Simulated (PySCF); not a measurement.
Optical rotation: `C#C[C@@H](Br)[C@H](F)C=C`, C$_{6}$H$_{6}$BrF

Geometry (Å), atoms numbered from 1 in this order:
```xyz
14

C     2.639   -0.828    0.176
C     1.810    0.036    0.162
C     0.804    1.062    0.110
Br    0.456    1.568   -1.770
C    -0.534    0.626    0.737
F    -0.334    0.547    2.103
C    -1.000   -0.697    0.212
C    -1.935   -0.821   -0.711
H     3.374   -1.575    0.210
H     1.160    1.974    0.598
H    -1.286    1.410    0.580
H    -0.490   -1.551    0.634
H    -2.227   -1.785   -1.088
H    -2.437    0.034   -1.134
```

Computed, not measured: PySCF, TDDFT wB97X-D/aug-cc-pVDZ circular dichroism and optical rotation, one conformer, gas phase. Geometry: GFN2-xTB.

The molecule is flexible and this is one conformer; a measurement averages over conformers. The calculation is non-relativistic, which matters for the atoms heavier than Zn.

Stereocentres: C3 R, C5 R.

Question: What is the specific rotation at 633, 589.3, 546, 436, 405, 365, 355 nm?

Answer: [α] in deg dm⁻¹ (g/mL)⁻¹:
```
λ (nm)  origin-invariant length gauge  modified velocity gauge  length gauge (centre of mass)  isotropic polarisability (au)
   633                          -67.7                    -70.9                          -67.4                           94.4
 589.3                          -79.9                    -83.6                          -79.6                           94.8
   546                          -95.7                   -100.1                          -95.3                           95.3
   436                         -168.8                   -175.9                         -168.1                           97.6
   405                         -206.6                   -214.9                         -205.7                           98.6
   365                         -279.8                   -290.2                         -278.6                          100.5
   355                         -304.8                   -315.9                         -303.6                          101.0
```

Question: And for the mirror image at 589.3 nm?

Answer: +79.9 deg dm⁻¹ (g/mL)⁻¹ (origin-invariant length gauge): the same size and the opposite sign.

Question: What is the molar rotation [Φ] = [α]·M/100 of the geometry above at 589.3 nm?

Answer: With M = 177.02 g/mol, -141.4 deg cm² dmol⁻¹ (origin-invariant length gauge).

The first excitation lies at 5.49 eV (226 nm) with R = +1.4 × 10⁻⁴⁰ esu² cm² (velocity form).

Cost: the PySCF run behind this (14 atoms in its input) needed 3.2 min of wall time on one thread of Arm Neoverse V1, with a peak memory of 1.2 GiB. The host was shared with other jobs, which can slow a run.
